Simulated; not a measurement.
Species: Pb2+. Configuration: [Hg]. All-electron calculation, scalar-relativistic Kohn-Sham, MS2 meta-GGA, spin-unpolarised, spherical densities, finite nucleus; meta-GGA in the generalised Kohn-Sham scheme; Fermi nuclear charge, rms radius 5.5012 fm. Program: a radial shooting solver on a logarithmic mesh with Libxc functionals.

Unscreened Slater integrals over Kohn-Sham orbitals (hartree). Empty in this configuration: 6p.

integral       value
F0(6s,6s)    0.41281
F0(6s,5d)    0.48740
G2(6s,5d)    0.10436
F0(6s,5p)    0.50859
G1(6s,5p)   0.038561
F0(6s,4f)    0.54083
G3(6s,4f)   0.015212
F0(6s,6p)    0.35957
G1(6s,6p)    0.22303
F0(5d,5d)    0.70032
F2(5d,5d)    0.36550
F4(5d,5d)    0.24364
F0(5d,5p)    0.78641
F2(5d,5p)    0.39632
G1(5d,5p)    0.48197
G3(5d,5p)    0.29993
F0(5d,4f)    0.90413
F2(5d,4f)    0.21703
F4(5d,4f)    0.10151
G1(5d,4f)   0.065584
G3(5d,4f)   0.064621
G5(5d,4f)   0.052570
F0(5d,6p)    0.39942
F2(5d,6p)    0.12709
G1(5d,6p)   0.051250
G3(5d,6p)   0.043025
F0(5p,5p)    0.91969
F2(5p,5p)    0.49717
F0(5p,4f)     1.1347
F2(5p,4f)    0.34955
G2(5p,4f)    0.12306
G4(5p,4f)    0.10693
F0(5p,6p)    0.41095
F2(5p,6p)   0.094775
G0(5p,6p)   0.015955
G2(5p,6p)   0.021622
F0(4f,4f)     2.0096
F2(4f,4f)     1.0105
F4(4f,4f)    0.64632
F6(4f,4f)    0.46869
F0(4f,6p)    0.42968
F2(4f,6p)   0.041890
G2(4f,6p)  0.0092749
G4(4f,6p)  0.0087297
F0(6p,6p)    0.32567
F2(6p,6p)    0.17827

Timing: the calculation behind this took 0.19 s (wall time) on one thread (processor not recorded).
